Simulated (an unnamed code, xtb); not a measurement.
## Isomers of C6H7FN2 in order of energy

7 gas-phase structures of C6H7FN2, from a drawn sample of its isomers (lower ones may exist). Each was relaxed with GFN2-xTB; where two conformers were screened, the lower at r2SCAN-D4/def2-SVP is listed:

A. `FCCc1ccncn1`, a singlet
B. `C[C@H](F)c1ncccn1`, a singlet
C. `CCc1cnc(F)nc1`, a singlet
D. `C=C(C)c1cn[nH]c1F`, a singlet
E. `CCc1cnnc(F)c1`, a singlet
F. `Fc1ccn(C2CC2)n1`, a singlet
G. `F/C=C\Cc1cnc[nH]1`, a singlet

Problem. Make a reasoned guess at their ranking by r2SCAN-D4/def2-SVP single-point energy.

Solution. Calculated order at r2SCAN-D4/def2-SVP: C (0.0), B (8.8), A (10.0), G (22.2), E (27.3), D (31.3), F (38.4) kcal/mol.

Energies above the lowest of each column, in kcal/mol; the last columns are at PBE-D3(BJ)/def2-SVP geometries and were run for some of them only (a dash: not run or not comparable):

| structure | GFN2-xTB | HF/STO-3G | r2SCAN-D4/def2-SVP | PBE-D3(BJ)/def2-SVP | CCSD(T)/def2-SVP + ΔMP2/def2-TZVPP |
| --- | --- | --- | --- | --- | --- |
| C | 0.0 | 0.0 | 0.0 | 0.0 | 0.0 |
| B | 8.4 | 9.9 | 8.8 | 9.5 | 5.4 |
| A | 7.1 | 11.2 | 10.0 | 10.0 | 6.1 |
| G | 16.8 | 32.4 | 22.2 | – | – |
| E | 21.3 | 19.5 | 27.3 | – | – |
| D | 25.2 | 34.9 | 31.3 | – | – |
| F | 19.3 | 34.4 | 38.4 | – | – |

Every level run on C puts it lowest or level with the lowest. Some further structures that were screened fall inside this span and aren't listed. Flexible structures stand in one conformer each, not always the lowest. Frequencies (GFN2-xTB) were run for A, B, C alone. ΔMP2 is the change of the MP2 energy from the smaller to the larger basis.

Over these structures GFN2-xTB departs from r2SCAN-D4/def2-SVP by 4.0 kcal/mol on average once a common shift is removed. The r2SCAN-D4/def2-SVP energy: about 1.4 s on a shared host (unnamed code).

Hardware for the timed runs behind this: 4 threads of AMD EPYC 9R14 (Zen 4). The machines were shared with other jobs. The unnamed code was a development build.
